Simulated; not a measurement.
Program: an electronic-structure code.

Input:

```yaml
crystal:
  periodic: [false, false, false]
  atoms:
    - { symbol: B, position_ang: [0.074836, 0.164266, 0.049817] }
    - { symbol: H, position_ang: [0.144291, -0.624559, 0.979896] }
    - { symbol: F, position_ang: [1.275731, 0.357352, -0.621051] }
    - { symbol: H, position_ang: [-0.891719, 0.019304, -0.68294] }
    - { symbol: "N", position_ang: [-0.182835, 1.634548, 0.801158] }
    - { symbol: H, position_ang: [0.584365, 1.76669, 1.441753] }
    - { symbol: C, position_ang: [-0.288247, 2.779892, -0.108871] }
    - { symbol: H, position_ang: [-1.140013, 2.625356, -0.766991] }
    - { symbol: H, position_ang: [-0.413585, 3.713124, 0.440607] }
    - { symbol: H, position_ang: [0.614003, 2.824482, -0.711867] }
    - { symbol: H, position_ang: [-1.013229, 1.546343, 1.364888] }
basis:
  gaussian: { orbitals: def2-SVP }
hamiltonian:
  xc: hf
neb:
  order_check: false
  images: 7
  f_tol: 0.03
  max_iterations: 8
  initial_path: linear
  final_atoms:
    - { symbol: B, position_ang: [0.44556067, 0.49544171, -0.87959211] }
    - { symbol: H, position_ang: [-1.34250572, 0.48784172, 3.15200096] }
    - { symbol: F, position_ang: [1.33379728, -0.47755239, -0.69415734] }
    - { symbol: H, position_ang: [-0.38988691, 0.36034576, -1.72841821] }
    - { symbol: "N", position_ang: [0.51609235, 1.63211896, -0.08267685] }
    - { symbol: H, position_ang: [1.24710914, 1.68183828, 0.60080121] }
    - { symbol: C, position_ang: [-0.34027328, 2.79122677, -0.15224813] }
    - { symbol: H, position_ang: [-1.1019515, 2.63781728, -0.91498159] }
    - { symbol: H, position_ang: [-0.84921572, 2.97402177, 0.79688731] }
    - { symbol: H, position_ang: [0.2195214, 3.69234258, -0.41436918] }
    - { symbol: H, position_ang: [-0.97464971, 0.53135558, 2.50315293] }
  n_images: 5
```

Launched with:

```bash
$ dft run input.yaml --threads 1 --pin off --max-ram 2048MiB --backend cpu --events-out ev --progress --plain --runs-dir out
```

**Question.** Does this input run?

**Answer.** The input was rejected before any iteration.

```
Error: YAML parse error: error: line 37 column 3: unknown field `n_images`, expected one of images, spring, climbing, order_check, relax_end_points, f_tol, exx_force_gate, max_iterations, max_displacement, density_extrapolation, optimiser, initial_path, freeze_fraction, magnetization_jump, magnetization_bend, levels_near_fermi, parallel_images, constraints, final_atoms
  --> <input>:37:3
   |
35 |     - { symbol: H, position_ang: [0.2195214, 3.69234258, -0.4143691…
36 |     - { symbol: H, position_ang: [-0.97464971, 0.53135558, 2.503152…
37 |   n_images: 5
   |   ^ unknown field `n_images`, expected one of images, spring, climbing, order_check, relax_end_points, f_tol, exx_force_gate, max_iterations, max_displacement, density_extrapolation, optimiser, initial_path, freeze_fraction, magnetization_jump, magnetization_bend, levels_near_fermi, parallel_images, constraints, final_atoms
```

Cost: the run behind this (11 atoms in its input) lasted 0.02 s of wall time on one thread of Intel Xeon at 2.6 GHz (Ice Lake). The host was shared, and the program was a development build.
